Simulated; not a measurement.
All-electron atom: Db IV in [Rn] 5f14 6d2.

Method: scalar-relativistic Kohn-Sham, r2SCAN, spin-polarised, spherical densities, finite nucleus; open shells are filled with parallel spins first (spin-orbit coupling, left out, can overturn this in heavy ions); meta-GGA in the generalised Kohn-Sham scheme; Fermi nuclear charge, rms radius 5.96 fm (estimated from 0.836 A^(1/3) + 0.57 fm); computed with a radial shooting solver on a logarithmic mesh with Libxc functionals.

Energy parts (hartree):
part                        energy
total                  -39451.3952
kinetic                 49659.7542
electron-nucleus      -102758.6331
Hartree                 14250.0112
exchange-correlation     -602.5275

Orbitals (lengths in bohr, moments of r in powers of bohr; <r^-3> diverges for s and p1/2; r(90%) holds 90 % of the orbital's charge):
orbital,occ.,eigenvalue (hartree),<1/r>,<r>,<r^-3>,r(90%)
1s down,1,-5946.866,159.7,0.01105,-,0.0208
1s up,1,-5946.865,159.7,0.01105,-,0.0208
2s up,1,-1176.009,37.75,0.04633,-,0.0730
2s down,1,-1176.007,37.75,0.04633,-,0.0730
2p up,3,-921.7822,28.73,0.04520,85420,0.0743
2p down,3,-921.7800,28.73,0.04520,85420,0.0743
3s down,1,-310.5050,13.68,0.1202,-,0.177
3s up,1,-310.5048,13.68,0.1202,-,0.177
3p down,3,-241.7605,11.21,0.1278,21900,0.192
3p up,3,-241.7604,11.21,0.1278,21900,0.192
3d up,5,-193.9805,10.19,0.1173,2101,0.181
3d down,5,-193.9794,10.19,0.1173,2101,0.181
4s up,1,-86.21337,5.989,0.2571,-,0.367
4s down,1,-86.21209,5.989,0.2571,-,0.367
4p up,3,-63.84730,5.047,0.2832,6172,0.408
4p down,3,-63.84646,5.047,0.2832,6171,0.408
4d up,5,-45.54906,4.535,0.2925,553.7,0.431
4d down,5,-45.54777,4.535,0.2925,553.7,0.431
4f up,7,-27.68396,4.185,0.2806,128.7,0.428
4f down,7,-27.68271,4.185,0.2806,128.7,0.428
5s up,1,-21.45943,2.786,0.5173,-,0.728
5s down,1,-21.45504,2.786,0.5173,-,0.728
5p up,3,-14.22784,2.337,0.5904,1638,0.837
5p down,3,-14.22476,2.337,0.5905,1638,0.837
5d up,5,-7.78699,1.980,0.6751,126.6,0.977
5d down,5,-7.78501,1.979,0.6750,126.5,0.977
6s up,1,-4.14226,1.203,1.116,-,1.58
6s down,1,-4.12434,1.210,1.110,-,1.57
6p up,3,-2.40093,0.9230,1.402,266.4,2.02
6p down,3,-2.35375,0.9350,1.387,275.5,1.99
5f up,7,-1.88095,1.467,0.8972,18.06,1.40
5f down,7,-1.87061,1.474,0.8902,18.24,1.38
6d up,2,-1.02652,0.6174,2.041,11.03,3.03
6d down,0,-0.94315,0.6250,2.030,11.56,3.04

The highest occupied level is 6d up at -27.933 eV. The spin density at the nucleus is -79.74 e/bohr^3 (1s 0.11, 2s -4.74, 3s 2.49, 4s 4.31, 5s 1.21, 6s -83.13). The electron density at the nucleus is 2.136e+07 e/bohr^3 (large components only). For comparison, the ionisation energy in NIST's Atomic Spectra Database is 33 eV (theoretical). In exact Kohn-Sham theory the highest level is minus the ionisation energy, but local and semilocal functionals leave it too shallow, through self-interaction and a potential that decays too fast; potentials with the right tail come closer.

Timing: the calculation behind this took 0.44 s on one thread (processor not recorded).
